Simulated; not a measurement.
Consider the formal exchange of groups at the Si–O bond: `O[SiH](O)O[SiH2]F` + `BBC` → `BB(C)[SiH2]F` + `O[SiH](O)O`.

Program: an electronic-structure code. Geometries: PBE0-D4/def2-TZVP. ΔE: electronic, gas phase. CCSD(T)/CBS adds triple-zeta CCSD(T) − MP2 to the extrapolated MP2 energy (def2 sets, frozen cores). DFT in def2-TZVPP. Each species was taken in one conformer, which may not be the lowest.

| level | ΔE (eV) |
| --- | --- |
| B2PLYP | 1.46 |
| CCSD(T)/def2-TZVPP | 1.43 |

Task: What does CCSD(T)/CBS give? (Estimate.)

Result: the program gave: +1.44 eV. The listed levels differ from it by 0.02, -0.01 eV.

Largest T1 diagnostic among the species: 0.013.

In def2-TZVPP, CCSD(T) changes the Hartree–Fock value by −0.35 eV (the triples alone add −0.05 eV) and MP2 changes it by −0.29 eV. From PBE to PBE0 (25 % exact exchange), in def2-TZVPP and without D4, ΔE moves by +0.13 eV.

CCSD(T)/CBS has its own doubt, a few kJ/mol and more with outer-core shells, so smaller differences from it don't rank the levels.

Wall times of runs on species here (8 to 12 atoms): PBE0-D4/def2-TZVPP single point (4 runs), 1.8 to 2.9 s each; CCSD(T)/def2-TZVPP single point (4 runs), 21 s to 16 min each. They ran on 2 to 4 threads of Arm Neoverse V1 (where recorded). Some hosts were shared with other jobs. The program was a development build.
